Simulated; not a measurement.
Program: an electronic-structure code.

input.yaml

```yaml
crystal:
  periodic: [false, false, false]
  atoms:
    - { symbol: Si, position_ang: [0.000361, 0.0, -0.197814] }
    - { symbol: H, position_ang: [0.000233, 0.0, 1.281535] }
    - { symbol: F, position_ang: [1.50945, 0.0, -0.772486] }
    - { symbol: F, position_ang: [-0.754109, 1.306859, -0.772694] }
    - { symbol: F, position_ang: [-0.754109, -1.306859, -0.772694] }
    - { symbol: H, position_ang: [-0.000227, 0.0, 4.025656] }
magnetization:
  spin_polarized: true
  initial_magnetization: 1
basis:
  gaussian: { orbitals: def2-SVP }
hamiltonian:
  xc: pbe
  dispersion: d4
neb:
  order_check: false
  images: 7
  f_tol: 0.05
  max_iterations: 3
  final_atoms:
    - { symbol: H, position_ang: [0.00139808, 0.00158436, 3.33241974] }
    - { symbol: F, position_ang: [-0.75877154, -1.31493543, -0.92517335] }
    - { symbol: F, position_ang: [-0.758731, 1.31478711, -0.92023353] }
    - { symbol: F, position_ang: [1.51860548, -3.845e-05, -0.91843264] }
    - { symbol: H, position_ang: [-0.00016374, -0.00023202, 2.56062047] }
    - { symbol: Si, position_ang: [-0.00073828, -0.00116558, -0.33769768] }
  initial_path: idpp
```

Command:

```bash
$ dft run input.yaml --threads 2 --pin off --max-ram 3072MiB --backend cpu --events-out ev --progress --plain --runs-dir out
```

Problem. What happens when this is run?

Solution. The input was rejected before any iteration.

```
Error: 4 input errors — fix all and re-run
  1. invalid value for `neb.final_atoms`: atom 0 is H but atom 0 of crystal.atoms is Si — the final endpoint must list the same atoms in the same order
  2. invalid value for `neb.final_atoms`: atom 1 is F but atom 1 of crystal.atoms is H — the final endpoint must list the same atoms in the same order
  3. invalid value for `neb.final_atoms`: atom 4 is H but atom 4 of crystal.atoms is F — the final endpoint must list the same atoms in the same order
  4. invalid value for `neb.final_atoms`: atom 5 is Si but atom 5 of crystal.atoms is H — the final endpoint must list the same atoms in the same order
```

Timing: the PBE-D4/def2-SVP path search behind this (6 atoms in its input) lasted 0.03 s of wall time on 2 threads of Intel Xeon Platinum 8559C (Emerald Rapids). The host was shared, and the program was a development build.
